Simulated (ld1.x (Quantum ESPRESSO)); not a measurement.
**Scattering properties, PAW potential for carbon (C)**

- Element: C (Z = 6)
- Generator: ld1.x (Quantum ESPRESSO) 7.5
- Type: PAW
- Functional: PBE
- Relativity: scalar-relativistic
- Frozen core: [He]
- Valence charge: 4
- Reference configuration: 2s2 2p2
- Partial waves: 2s (bound): rcut 0.90, rcutus 1.25 bohr; 2s channel at 2.7 Ry: rcut 0.90, rcutus 1.25 bohr; 2p (bound): rcut 1.80, rcutus 1.90 bohr; 2p channel at 0.7 Ry: rcut 1.80, rcutus 1.90 bohr; 3d channel at 0.45 Ry: rcut 1.55, rcutus 1.65 bohr; 3d channel at 1.5 Ry: rcut 1.55, rcutus 1.65 bohr
- Local potential: all-electron potential smoothed inside 1.45 bohr (lloc = -1)
- Core correction: Bessel-smoothed model core inside 0.85 bohr
- Augmentation charge: BESSEL, radius 0.95 bohr

The phase is arctan(r·u′/u) with u = r·R(r), unwrapped; energies in Ry, scanned from -3 to 5 Ry. A pole is an energy at which the radial function vanishes at the test radius. The pseudo phase is shifted by a multiple of π to meet the all-electron one at the reference energy, and phase errors are pseudo minus all-electron; the curves can meet again beyond the range given. Levels narrower than the energy grid can be missing from the lists of poles.

```
channel  radius (bohr)  reference energy (Ry)  poles, all-electron  poles, pseudo  unbroken range about the reference energy with phases within 0.05 rad  phase error 1 Ry above the reference energy (rad)
      s           2.04                  -1.01                 0.04           0.04                                                        the whole range                                             +0.000
      p           2.04                  -0.39                 0.60           0.60                                                        the whole range                                             +0.000
      d           2.04                   0.45                 none           none                                                        the whole range                                             +0.000
```

Phases in the p channel:

| E (Ry) | all-electron | pseudo |
| --- | --- | --- |
| -3.00 | 1.256 | 1.256 |
| -2.76 | 1.238 | 1.238 |
| -2.52 | 1.216 | 1.216 |
| -2.28 | 1.189 | 1.189 |
| -2.04 | 1.154 | 1.154 |
| -1.80 | 1.109 | 1.109 |
| -1.56 | 1.045 | 1.045 |
| -1.32 | 0.949 | 0.949 |
| -1.08 | 0.788 | 0.788 |
| -0.84 | 0.485 | 0.485 |
| -0.60 | -0.093 | -0.093 |
| -0.36 | -0.765 | -0.765 |
| -0.12 | -1.163 | -1.163 |
| 0.12 | -1.369 | -1.369 |
| 0.36 | -1.490 | -1.490 |
| 0.60 | -1.572 | -1.572 |
| 0.84 | -1.633 | -1.633 |
| 1.08 | -1.683 | -1.683 |
| 1.32 | -1.728 | -1.728 |
| 1.56 | -1.772 | -1.771 |
| 1.80 | -1.815 | -1.815 |
| 2.04 | -1.863 | -1.863 |
| 2.28 | -1.918 | -1.918 |
| 2.52 | -1.984 | -1.984 |
| 2.76 | -2.069 | -2.068 |
| 3.00 | -2.183 | -2.181 |
| 3.24 | -2.346 | -2.341 |
| 3.48 | -2.587 | -2.575 |
| 3.72 | -2.930 | -2.910 |
| 3.96 | -3.340 | -3.314 |
| 4.20 | -3.708 | -3.682 |
| 4.44 | -3.974 | -3.951 |
| 4.68 | -4.152 | -4.134 |
| 4.92 | -4.274 | -4.258 |

The calculation behind this took 1.1 s (wall time) on one thread (processor not recorded).
